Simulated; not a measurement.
Exchange energies: the exact (Fock) value of the Kohn-Sham orbitals and density-functional approximations, in hartree. Species: Lr16+ [Hg] 5f7; Tc+ [Kr] 4d5 5s1; Ar [Ar]; Xe [Xe]. Calculated with a radial shooting solver on a logarithmic mesh with Libxc functionals: non-relativistic Kohn-Sham, exchange-only PBE, spin-polarised, spherical densities, point nucleus. Every spin shell is full or empty, so the densities are truly spherical. Functionals are evaluated on that one density, not self-consistently.

functional     Lr16+       Tc+        Ar        Xe
exact       -507.920  -124.162  -30.1159  -178.978
LDA          -490.19   -117.76   -27.827   -170.52
PBEsol       -499.41   -121.21   -29.103   -175.00
revPBE       -506.47   -123.84   -30.067   -178.42
RPBE         -506.62   -123.92   -30.107   -178.51
OPTX         -518.84   -125.50   -30.143   -181.27
SOGGA        -499.37   -121.19   -29.092   -174.98
B86b         -507.65   -124.20   -30.139   -178.93
G96          -510.17   -124.60   -30.144   -179.58
APBE         -508.77   -124.62   -30.287   -179.47
TPSS         -505.34   -123.91   -30.172   -178.39
revTPSS      -503.27   -123.09   -29.963   -177.29
SCAN         -507.70   -124.44   -30.210   -179.23
r2SCAN       -506.59   -124.10   -30.128   -178.75
TASK         -499.36   -121.30   -29.235   -175.02
MVS          -508.02   -124.24   -30.068   -179.08

Run times: 4 timed runs behind this took 0.12 to 0.27 s of wall time each, on one thread (processor not recorded).
